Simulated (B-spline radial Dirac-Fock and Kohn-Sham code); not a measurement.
What relativity does to the binding energies of Am³⁺

System: americium as Am³⁺, [Rn] 5f6.

Both columns are ΔSCF binding energies of the configuration average from a radial finite-basis atomic code: non-relativistic Hartree-Fock with a point nucleus, and Dirac-Fock with a finite nucleus and the Coulomb interaction alone, averaged over the two j levels with weights 2j+1.

| shell | Hartree-Fock (eV) | Dirac-Fock (eV) | shift (eV) | shift (%) |
| --- | --- | --- | --- | --- |
| 1s | 108030.4 | 125828.1 | +17797.69 | +16.47 |
| 2s | 19022.0 | 23963.5 | +4941.47 | +25.98 |
| 2p | 18398.3 | 20106.2 | +1707.90 | +9.28 |
| 3s | 4921.3 | 6199.4 | +1278.10 | +25.97 |
| 3p | 4615.0 | 5106.7 | +491.71 | +10.65 |
| 3d | 4048.6 | 4018.1 | -30.55 | -0.75 |
| 4s | 1316.5 | 1668.3 | +351.79 | +26.72 |
| 4p | 1172.4 | 1302.0 | +129.56 | +11.05 |
| 4d | 905.1 | 893.0 | -12.10 | -1.34 |
| 4f | 532.2 | 489.1 | -43.11 | -8.10 |
| 5s | 321.5 | 408.3 | +86.82 | +27.00 |
| 5p | 262.4 | 289.8 | +27.33 | +10.42 |
| 5d | 157.3 | 150.8 | -6.58 | -4.18 |
| 5f | 41.73 | 33.66 | -8.07 | -19.33 |
| 6s | 70.08 | 86.75 | +16.68 | +23.80 |
| 6p | 50.94 | 54.78 | +3.84 | +7.54 |

Relativity binds 1s, 2s, 2p, 3s, 3p, 4s, 4p, 5s, 5p, 6s, 6p more strongly, among those listed most of all 5s in relative terms, and 3d, 4d, 4f, 5d, 5f more weakly, because the contracted s and p shells screen the nucleus better.

Values without a named source are computed, but for edge energies of neutral atoms, which are taken from tables.
